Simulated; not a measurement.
The francium ion Fr17+, 70 electrons, occupied as [Xe] 4f14 5d2.

Calculated with a radial shooting solver on a logarithmic mesh with Libxc functionals: Dirac Kohn-Sham, LDA (Slater exchange, Perdew-Wang correlation), spin-unpolarised, spherical densities, point nucleus; open shells fill j = l - 1/2 first.

Energy parts (hartree):
total: -24219.7340
kinetic: 28910.0870
electron-nucleus: -60990.8976
Hartree: 8268.0418
exchange-correlation: -406.9652

Orbitals (lengths in bohr, moments of r in powers of bohr; r(90%) holds 90 % of the orbital's charge):
| orbital | occ. | eigenvalue (hartree) | r(90%) |
|---|---|---|---|
| 1s1/2 | 2 | -3729.651 | 0.0273 |
| 2s1/2 | 2 | -692.2489 | 0.0969 |
| 2p1/2 | 2 | -666.8326 | 0.0843 |
| 2p3/2 | 4 | -559.9800 | 0.0970 |
| 3s1/2 | 2 | -180.2573 | 0.236 |
| 3p1/2 | 2 | -168.7376 | 0.227 |
| 3p3/2 | 4 | -144.4697 | 0.251 |
| 3d3/2 | 4 | -125.8577 | 0.226 |
| 3d5/2 | 6 | -120.7946 | 0.233 |
| 4s1/2 | 2 | -53.00182 | 0.501 |
| 4p1/2 | 2 | -47.90507 | 0.506 |
| 4p3/2 | 4 | -41.71848 | 0.555 |
| 4d3/2 | 4 | -33.48835 | 0.568 |
| 4d5/2 | 6 | -32.33115 | 0.583 |
| 4f5/2 | 6 | -21.54654 | 0.605 |
| 4f7/2 | 8 | -21.25850 | 0.613 |
| 5s1/2 | 2 | -19.90328 | 1.01 |
| 5p1/2 | 2 | -17.93019 | 1.06 |
| 5p3/2 | 4 | -16.38089 | 1.14 |
| 5d3/2 | 2 | -13.34772 | 1.25 |
| 5d5/2 | 0 | -13.08266 | 1.28 |

The highest occupied level is 5d3/2 at -363.21 eV. Summed over all electrons, <r^2> = 13.08 bohr^2, which gives a Langevin (diamagnetic) susceptibility term of -10.4 x 10^-6 cm^3/mol.

Run on one thread of a shared host, so times are rough (Arm Neoverse N1): 0.22 s of CPU time, 0.22 s wall, 15 iterations on 2476 mesh points.
